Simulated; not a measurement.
`C[CH2][SbH2]` + `BC` → `CB[CH2][SbH2]` + CH₄  (formal exchange of groups at a C–C bond)

Computed with an electronic-structure code on PBE0-D4/def2-TZVP structures; ΔE is electronic, products minus reactants. CBS: MP2 limit from def2 TZ/QZ plus the TZ coupled-cluster correction, frozen cores. This one scheme is used for every species. Functionals use def2-TZVPP. Elements past krypton have def2 core potentials. For Sb outer-core shells are correlated without core-valence functions, which leaves a few kJ/mol of doubt a bond. One conformer a species, not always the lowest.

`C[CH2][SbH2]`:

Z-matrix (Å, degrees):
```
C
C 1 1.516
H 1 1.092 2 111.4
H 1 1.095 2 111.2 3 120.1
H 1 1.092 2 111.4 3 -119.8
Sb 2 2.169 1 115.3 3 59.9
H 2 1.093 1 111.5 3 -179.6
H 2 1.093 1 111.5 3 -60.6
H 6 1.712 2 93.6 1 -45.6
H 6 1.712 2 93.6 1 45.8
```

`BC`:

Z-matrix (Å, degrees):
```
C
B 1 1.548
H 1 1.091 2 115.2
H 1 1.105 2 103.3 3 -114.8
H 1 1.091 2 115.2 3 130.4
H 2 1.199 1 120.9 3 -157.0
H 2 1.199 1 120.9 3 26.7
```

`CB[CH2][SbH2]`:

Cartesian coordinates in Å:
```
C 1.380 0.412 0.584
B -0.009 -0.291 0.749
C -0.635 -1.183 -0.332
Sb -1.804 0.379 -1.345
H 1.365 1.459 0.899
H 2.079 -0.087 1.270
H 1.807 0.350 -0.421
H -0.623 -0.140 1.774
H 0.019 -1.574 -1.113
H -1.375 -1.923 -0.028
H -0.431 1.141 -2.022
H -1.772 1.458 -0.013
```

CH₄:

Cartesian coordinates in Å:
```
C 0.000 0.000 0.000
H 0.232 -0.501 -0.939
H 0.922 0.359 0.457
H -0.491 -0.701 0.674
H -0.662 0.844 -0.193
```

```json
{"level": "ωB97M-V", "ΔE (eV)": "-1.01"}
{"level": "CCSD(T)/def2-TZVPP", "ΔE (eV)": "-1.01"}
```

Problem. What does CCSD(T)/CBS give? (An estimate is asked.)

Solution. The program gave: -1.02 eV. The listed levels differ from it by 0.01, 0.01 eV.

Largest T1 diagnostic among the species: 0.013.

In def2-TZVPP, CCSD(T) changes the Hartree–Fock value by −0.22 eV (the triples alone add −0.04 eV) and MP2 changes it by −0.27 eV. The D4 term adds −0.06 eV with B3LYP and −0.03 eV with PBE0; it sums over pairs of atoms, weighted by their polarisabilities, and B3LYP, whose exchange is more repulsive, gets the larger term.

B3LYP here is the variant with VWN-RPA as its local correlation; programs differ in this.

CCSD(T)/CBS has its own doubt, a few kJ/mol and more with outer-core shells, so smaller differences from it don't rank the levels.

Wall times of runs on species here (5 to 12 atoms): PBE0-D4/def2-TZVPP single point (4 runs), 0.25 to 3.9 s each on 2 to 4 threads; B97M-V/def2-TZVPP single point (3 runs), 1 to 14 s each on 2 threads; wB97M-V/def2-TZVPP single point (4 runs), 0.9 to 17 s each on 2 to 4 threads; PBE0-D4/def2-TZVP relaxation (4 runs), 0.85 to 46 s each on 2 to 4 threads; PBE0-D4/def2-TZVP vibrational analysis (3 runs), 1.7 s to 3 min each on 2 threads; CCSD(T)/def2-TZVPP single point (4 runs), 0.55 s to 2.7 min each on 2 to 4 threads. The processor was Intel Xeon Platinum 8488C (where recorded). Some hosts were shared, so the times are rough. The program was a development build.
